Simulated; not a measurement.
`CC[O][AlH][I]` + `O[SiH3]` → `CCO[SiH3]` + `[OH][AlH][I]`  (substitution at a C–O bond)

Computed with an electronic-structure code on PBE0-D4/def2-TZVP structures; ΔE is electronic, products minus reactants. CCSD(T)/CBS adds triple-zeta CCSD(T) − MP2 to the extrapolated MP2 energy (def2 sets, frozen cores). Functionals use def2-TZVPP. Elements past krypton have def2 core potentials. For I outer-core shells are correlated without core-valence functions, which leaves a few kJ/mol of doubt a bond. Each species was taken in one conformer, which may not be the lowest.

`CC[O][AlH][I]`:

Cartesian coordinates in Å:
```
C 1.327 -0.440 -0.804
C 0.730 0.273 0.387
O -0.442 -0.368 0.823
Al -2.087 -0.078 0.704
I -2.832 1.973 -0.462
H 2.265 0.035 -1.103
H 1.530 -1.485 -0.563
H 0.644 -0.409 -1.657
H 0.524 1.321 0.131
H 1.442 0.275 1.219
H -3.102 -1.097 1.326
```

`O[SiH3]`:

```xyz
6

O     0.960    0.842   -0.109
Si   -0.240   -0.287   -0.128
H     1.080    1.354    0.692
H    -0.033   -1.326    0.919
H    -0.190   -0.910   -1.470
H    -1.577    0.327    0.096
```

`CCO[SiH3]`:

Z-matrix (Å, degrees):
```
C
C 1 1.508
H 1 1.092 2 110.5
H 1 1.093 2 110.4 3 120.1
H 1 1.092 2 110.5 3 -119.9
O 2 1.416 1 109.3 3 59.9
H 2 1.098 1 110.3 3 -60.9
H 2 1.099 1 110.3 3 -179.2
Si 6 1.642 2 122.3 1 -180.0
H 9 1.491 6 111.0 2 59.9
H 9 1.481 6 106.6 2 -180.0
H 9 1.491 6 111.0 2 -59.9
```

`[OH][AlH][I]`:

Z-matrix (Å, degrees):
```
Al
O 1 1.685
I 1 2.473 2 119.5
H 1 1.566 2 119.0 3 180.0
H 2 0.956 1 123.8 3 -0.0
```

| level | ΔE (kcal/mol) |
| --- | --- |
| PBE-D4 | -0.7 |
| ωB97M-V | -0.7 |

**Question.** What does CCSD(T)/CBS give? (An estimate is asked.)

**Answer.** The program gave: -0.6 kcal/mol. The listed levels differ from it by -0.1, -0.1 kcal/mol.

Largest T1 diagnostic among the species: 0.011.

CCSD(T)/CBS has its own doubt, a few kJ/mol and more with outer-core shells, so smaller differences from it don't rank the levels.

Wall times of runs on species here (5 to 12 atoms): PBE-D4/def2-TZVPP single point (4 runs), 1.1 to 3.5 s each; PBE0-D4/def2-TZVPP single point (4 runs), 1 to 4.5 s each; B97M-V/def2-TZVPP single point (3 runs), 3.5 to 8.5 s each; PBE0-D4/def2-TZVP relaxation (4 runs), 6 to 98 s each; PBE0-D4/def2-TZVP vibrational analysis (3 runs), 22 s to 2 min each; CCSD(T)/def2-TZVPP single point (4 runs), 5.5 s to 7.2 min each. They ran on 2 to 4 threads of Arm Neoverse V1 or Intel Xeon Platinum 8375C (where recorded). Some hosts were shared with other jobs. The program was a development build.
